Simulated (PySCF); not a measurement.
Isomers of C7H7N. Theory: PBE0-D3(BJ)/def2-SVP geometry optimisation, gas phase (PySCF 2.14.0). One conformer each; no zero-point energy, no entropy. No frequencies were run at this level. Point groups hold within 0.08 Å.

Problem. Rank from lowest to highest electronic energy at this level (kJ/mol).
A. `N#C[C@@]12CC=C[C@@H]1C2`
B. `[CH2:1]=[CH:2][c:3]1[cH:4][cH:5][n:6][cH:7][cH:8]1` with C1–C2–C3–C4 0°
C. `[CH2:1]=[N:2][c:3]1[cH:4][cH:5][cH:6][cH:7][cH:8]1` with C1–N2–C3–C4 44° (N-methyleneaniline)
D. `[CH2:1]=[CH:2]/[CH:3]=[CH:4]/[CH:5]=[CH:6]/[C:7]#[N:8]` with C1–C2–C3–C4 180°, C3–C4–C5–C6 180°
E. `N#C[C@]12C[C@@H]3[C@H](C1)[C@@H]32`
F. `[CH2:1]=[CH:2][c:3]1[cH:4][cH:5][cH:6][cH:7][n:8]1` with C1–C2–C3–C4 180°
G. `[CH2:1]=[CH:2]/[CH:3]=[CH:4]\[CH:5]=[CH:6]/[C:7]#[N:8]` with C1–C2–C3–C4 180°, C3–C4–C5–C6 180°

Solution. F (0.0), C (8.6), B (9.8), A (104.0), D (151.1), G (156.9), E (212.5).

As drawn, the lowest has an aromatic ring and a C=C bond outside aromatic rings, which the highest lacks; the highest has a three-membered ring, a four-membered ring and a C≡N group, which the lowest lacks. Neighbours about 10 kJ/mol apart or less (C=Cc1ccccn1 and C=Nc1ccccc1; C=Nc1ccccc1 and C=Cc1ccncc1; C=C/C=C/C=C/C#N and C=C/C=C\C=C/C#N) can change places with a better method, another conformer or zero-point energy. C=C/C=C/C=C/C#N and C=C/C=C\C=C/C#N are stereoisomers, 5.8 kJ/mol apart in the conformers taken.

| SMILES | E (Eh) | E rel (kJ/mol) | dipole (D) | point group | A, B, C (MHz) |
| --- | --- | --- | --- | --- | --- |
| C=Cc1ccccn1 | -325.07772 | 0.0 | 1.79 | Cs | 5327, 1631, 1248 |
| C=Nc1ccccc1 | -325.07445 | 8.6 | 1.42 | C1 | 5163, 1635, 1272 |
| C=Cc1ccncc1 | -325.07398 | 9.8 | 2.44 | Cs | 5460, 1545, 1204 |
| N#C[C@@]12CC=C[C@@H]1C2 | -325.03810 | 104.0 | 4.15 | C1 | 4444, 1750, 1498 |
| C=C/C=C/C=C/C#N | -325.02019 | 151.1 | 5.24 | Cs | 18400, 601.3, 582.2 |
| C=C/C=C\C=C/C#N | -325.01796 | 156.9 | 4.68 | Cs | 8934, 779.5, 716.9 |
| N#C[C@]12C[C@@H]3[C@H](C1)[C@@H]32 | -324.99679 | 212.5 | 4.20 | Cs | 4852, 1797, 1635 |

Problem. As an exercise, what shares would exp(−E/RT) give at 2000 K from these electronic energies alone (no entropy, no degeneracies)?

Solution. RT = 16.629 kJ/mol: C=Cc1ccccn1 46.5 %, C=Nc1ccccc1 27.7 %, C=Cc1ccncc1 25.7 %, N#C[C@@]12CC=C[C@@H]1C2 0.1 %, C=C/C=C/C=C/C#N under 0.1 %, C=C/C=C\C=C/C#N under 0.1 %, N#C[C@]12C[C@@H]3[C@H](C1)[C@@H]32 under 0.1 %.

Cost: 7 timed runs behind this (PBE0-D3(BJ)/def2-SVP geometry optimisation; inputs of 15 atoms) needed 28 to 56 s of wall time each (median 38 s), on one thread of Arm Neoverse V1 (where recorded). Some hosts were shared, so the times are rough.
